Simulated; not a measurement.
Reactions of C₂H₉AlSn (`[CH3][Al]([CH3])[SnH3]`).

Isolated molecules relaxed with PBE0-D4/def2-TZVP; ΔE leaves out vibrations. CBS: MP2 limit from def2 TZ/QZ plus the TZ coupled-cluster correction, frozen cores. This one scheme is used for every species. DFT in def2-TZVPP. def2 core potentials past Kr. For Ga, I, Sn outer-core shells are correlated without core-valence functions, which leaves a few kJ/mol of doubt a bond. Scalar relativity is left out up to krypton. Each species was taken in one conformer, which may not be the lowest.

| reaction | r2SCAN-D4 (kJ/mol) | ωB97M-V (kJ/mol) |
| --- | --- | --- |
| `[CH3][Al]([CH3])[SnH3]` + CH₃OH → `C[O][SnH3]` + `[CH3][AlH][CH3]` | 37 | 34 |
| `[CH3][Al]([CH3])[SnH3]` + `[SiH3][SiH3]` → `[SiH3][SiH2][SnH3]` + `[CH3][AlH][CH3]` | 14 | 12 |
| `[CH3][Al]([CH3])[SnH3]` + `OCF` → `FC[O][SnH3]` + `[CH3][AlH][CH3]` | 27 | 23 |
| `[CH3][Al]([CH3])[SnH3]` + HI → `[SnH3][I]` + `[CH3][AlH][CH3]` | -62 | -66 |
| `[CH3][Al]([CH3])[SnH3]` + `N[SiH](O)F` → `N[SiH](F)[O][SnH3]` + `[CH3][AlH][CH3]` | 13 | 7 |
| `[CH3][Al]([CH3])[SnH3]` + `BC` → `B[CH2][Al]([CH3])[CH3]` + `[SnH4]` | 1 | -1 |
| `[CH3][Al]([CH3])[SnH3]` + H₂O → `[CH3][Al]([CH3])[OH]` + `[SnH4]` | -101 | -104 |
| `[CH3][Al]([CH3])[SnH3]` + `C[NH][GaH2]` → `C[NH][GaH][CH3]` + `[CH3][AlH][SnH3]` | 16 | 15 |
| `[CH3][Al]([CH3])[SnH3]` + `C=C=N` → `C=C=NC` + `[CH3][AlH][SnH3]` | 70 | 69 |
| `[CH3][Al]([CH3])[SnH3]` + `NC=O` → `N[C](=O)[SnH3]` + `[CH3][AlH][CH3]` | 73 | 70 |

(1) Give the CCSD(T)/CBS values in the same order. (Estimate.)

Largest T1 diagnostic: 0.016, for `N[C](=O)[SnH3]`.

## Answers

(1) The program gave: 37, 15, 27, -65, 10, 9, -91, 10, 69, 75 kJ/mol.

Wall-clock times of runs on species here (2 to 15 atoms): PBE0-D4/def2-TZVPP single point (24 runs), 0.2 to 6.5 s each; PBE0-D4/def2-TZVP vibrational analysis (20 runs), 0.8 s to 4.7 min each. They ran on 2 to 4 threads of various AMD EPYC, Arm Neoverse and Intel Xeon processors (where recorded). Some hosts were shared, so the times are rough. The program was a development build.
